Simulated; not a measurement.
Q: Species: the mendelevium ion Md48+. Configuration: [Kr] 4d10 4f7 (the NIST ground configuration). Method: non-relativistic Kohn-Sham, TPSS, spin-polarised, spherical densities, point nucleus; open shells are filled with parallel spins first (spin-orbit coupling, left out, can overturn this in heavy ions); meta-GGA in the generalised Kohn-Sham scheme; relativity is left out, which matters for an element this heavy; computed with a radial shooting solver on a logarithmic mesh with Libxc functionals. Some entries of the table are withheld. Estimate them.

orbital,occ.,eigenvalue (hartree),r(max) (bohr)
1s down,1,-4560.836,0.009937
1s up,1,-4560.835,0.009937
2s up,1,-869.2138,0.05361
2s down,1,-869.1908,0.05361
2p up,3,-845.8009,0.04145
2p down,3,-845.7867,0.04145
3s up,1,-281.0913,0.1436
3s down,1,-280.4948,0.1435
3p up,3,-269.5985,0.1343
3p down,3,-269.0606,0.1342
3d up,5,-248.2936,0.1043
3d down,5,-247.9066,0.1042
4s up,1,-122.8954,0.3017
4s down,1,-122.3785,0.3019
4p up,3,-117.4243,0.2967
4p down,3,-116.8865,0.2970
4d up,5,-107.3994,(1)
4d down,5,-106.7989,(2)
4f up,7,-94.09272,0.2287
4f down,0,-93.33000,0.2294
5s up,0,-68.46418,0.5488
5s down,0,-68.25040,0.5501
5p up,0,-65.82924,0.5513
5p down,0,-65.61212,0.5528

A: 
(1) 4d up r(max) (bohr): 0.2810
(2) 4d down r(max) (bohr): 0.2815

Run time: the calculation behind this took 0.16 s on one thread (processor not recorded).
